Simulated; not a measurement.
Isoelectronic series with 16 electrons, all held in the configuration [Ne] 3s2 3p4, which need not be the ground one along the series. Calculated with a radial shooting solver on a logarithmic mesh with Libxc functionals: scalar-relativistic Kohn-Sham, PBE, spin-unpolarised, spherical densities, point nucleus. Total energies (hartree) and mean radii <r> (bohr):

ion,E (hartree),3p,3s,2p
S,-399.04592,2.072,1.694,0.4425
Cr8+,-1028.16747,0.8299,0.8158,0.2588
Ge16+,-1967.00888,0.5343,0.5415,0.1821
Zr24+,-3224.26633,0.3945,0.4044,0.1400
Cd32+,-4812.53854,0.3121,0.3212,0.1133
Ba40+,-6748.6964,0.2576,0.2650,0.09485
Gd48+,-9054.8761,0.2187,0.2242,0.08126
Hf56+,-11760.0590,0.1895,0.1931,0.07081
Hg64+,-14902.5805,0.1666,0.1682,0.06250
Ra72+,-18534.2830,0.1482,0.1478,0.05572
Cm80+,-22727.8319,0.1330,0.1305,0.05006
Rf88+,-27590.7797,0.1202,0.1154,0.04525
Cn96+,-33296.1583,0.1093,0.1019,0.04110

Time and hardware: 13 timed runs behind this took 0.09 to 5.3 s of wall time each (median 0.1 s), on one thread of Arm Neoverse N1. The hosts were shared, so the times are rough.
